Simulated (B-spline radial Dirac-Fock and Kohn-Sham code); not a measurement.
# X-ray scattering factor of Pm⁵⁰⁺

System: the Pm⁵⁰⁺ ion in the configuration [Ne] 3s1.

These are calculated numbers from an atomic code on a B-spline grid; the model is Dirac-Fock densities. f₀ is the Fourier transform of the spherical electron density, S the Waller-Hartree incoherent function, and s = sin θ/λ.

```tsv
s (Å⁻¹)	f₀	S
0	11.000	0.000
0.1	10.990	0.015
0.12	10.985	0.022
0.15	10.977	0.035
0.18	10.967	0.050
0.22	10.951	0.074
0.27	10.927	0.110
0.32	10.897	0.154
0.4	10.840	0.237
0.48	10.772	0.335
0.59	10.660	0.491
0.72	10.502	0.702
0.88	10.275	0.989
1.07	9.967	1.351
1.31	9.533	1.817
1.59	8.989	2.350
1.94	8.288	2.995
2.37	7.442	3.767
2.89	6.480	4.677
3.52	5.424	5.700
4.3	4.292	6.772
5.24	3.209	7.761
6.4	2.300	8.595
```

f₀ starts at the number of electrons, 11, and has fallen to half at s ≈ 3.47 Å⁻¹. The sum of ⟨r²⟩ over the electrons is 0.1378 bohr².
